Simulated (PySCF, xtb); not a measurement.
C2H8ClNSi, SMILES Cl[Si](N)(C)C. The values are those of a single conformer.

Harmonic wavenumbers (cm⁻¹) from GFN2-xTB (xtb) at its own minimum, in rising order: 91, 105, 137, 145, 179, 202, 214, 230, 444, 458, 675, 746, 783, 799, 818, 833, 864, 921, 1379, 1381, 1482, 1483, 1487, 1487, 1510, 3035, 3040, 3045, 3047, 3050, 3051, 3478, 3520.

### Question
What does B3LYP-D3(BJ)/def2-SVP (PySCF) give at its own minimum? (Estimate from the structure and the level; the computed values follow.)

### Answer
147, 159, 170, 173, 233, 238, 254, 300, 467, 493, 655, 696, 723, 777, 795, 847, 896, 908, 1275, 1279, 1427, 1430, 1434, 1439, 1552, 3032, 3034, 3124, 3124, 3130, 3132, 3553, 3641. Paired by order, the mean absolute difference is 50 cm⁻¹ and the zero-point energies are 63.1 and 63.7 kcal/mol.
